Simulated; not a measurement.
`C[SiH2]C(O)O` → 2 C• + 8 H• + 2 O• + Si•  (atomization)

Computed with an electronic-structure code on PBE0-D4/def2-TZVP structures; ΔE is electronic, products minus reactants. CCSD(T)/CBS adds triple-zeta CCSD(T) − MP2 to the extrapolated MP2 energy (def2 sets, frozen cores). This one scheme is used for every species, atoms too. DFT in def2-TZVPP. B3LYP here is the variant with VWN-RPA as its local correlation; programs differ in this. Open shells (•) are unrestricted, without spin–orbit coupling. Spin–orbit coupling would lower the free atoms: a little for C, O, Si. One conformer a species, not always the lowest.

`C[SiH2]C(O)O`:

Cartesian coordinates in Å:
```
C -0.445 0.666 -1.803
Si -0.803 -0.365 -0.288
C 0.733 -0.372 0.848
O 0.497 -1.270 1.900
O 1.030 0.926 1.320
H -1.335 0.769 -2.428
H -0.111 1.664 -1.513
H 0.341 0.208 -2.409
H -1.183 -1.754 -0.660
H -1.902 0.247 0.514
H 1.631 -0.657 0.284
H 1.292 -1.313 2.443
H 0.255 1.251 1.791
```

(1) What is ΔE at CCSD(T)/CBS? (Estimate.)

(2) What do these levels give: PBE0-D4, B3LYP-D4, ωB97X-V, ωB97M-V, B2PLYP, PBE, r2SCAN, B3LYP, MP2/def2-TZVPP, SCS-MP2/def2-TZVPP, SCS-MP2/def2-QZVPP, MP2/CBS(def2)? (Best estimate.)

Largest T1 diagnostic among the species: 0.012.

Results:

(1) The calculation gave: +4730.8 kJ/mol.

(2) The calculation gave: PBE0-D4 4708.3, B3LYP-D4 4713.0, ωB97X-V 4735.5, ωB97M-V 4736.6, B2PLYP 4664.0, PBE 4772.9, r2SCAN 4720.9, B3LYP 4675.2, MP2/def2-TZVPP 4667.3, SCS-MP2/def2-TZVPP 4653.8, SCS-MP2/def2-QZVPP 4736.7, MP2/CBS(def2) 4792.6 kJ/mol.

In def2-TZVPP, CCSD(T) changes the Hartree–Fock value by +1216.1 kJ/mol (the triples alone add +65.4 kJ/mol) and MP2 changes it by +1277.9 kJ/mol; breaking electron pairs costs correlation energy, which Hartree–Fock lacks. The D4 term adds +37.8 kJ/mol with B3LYP and +19.9 kJ/mol with PBE0; it sums over pairs of atoms, weighted by their polarisabilities, and B3LYP, whose exchange is more repulsive, gets the larger term.

For atomizations the MP2-based limit and the directly extrapolated one differ by several kJ/mol either way, and by 10 to 25 for some Ge, Se and Sn compounds, so smaller differences from it don't rank the levels.

Wall times of runs on species here (13 atoms): PBE0-D4/def2-TZVPP single point, 2.5 s; B3LYP-D4/def2-TZVPP single point, 3.9 s; wB97X-V/def2-TZVPP single point, 6 s; MP2/def2-QZVPP single point, 21 s; PBE0-D4/def2-TZVP relaxation, 22 s; CCSD(T)/def2-TZVPP single point, 2 min. They ran on 4 threads of Intel Xeon Platinum 8488C. The hosts were shared, and the program was a development build.
